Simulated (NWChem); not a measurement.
```csv
,SMILES,formula,geometry optimised at
A,[BeH][SeH],BeH2Se,PBE0/def2-SVP
B,[Be]([SeH])[F],BeHSeF,PBE0/def2-SVP
C,[SeH][Be][I],BeHSeI,PBE0/def2-SVP
D,[SeH][Be][Br],BeHSeBr,PBE0/def2-SVP
```

Rank by static isotropic polarisability, lowest first, as NWChem gives it at B3LYP/def2-SVPD; def2 core potentials past Kr. Flexible species stand in one conformer each, which need not be the lowest.

B (43.5 bohr³), A (47.3 bohr³), D (67.2 bohr³), C (82.2 bohr³)
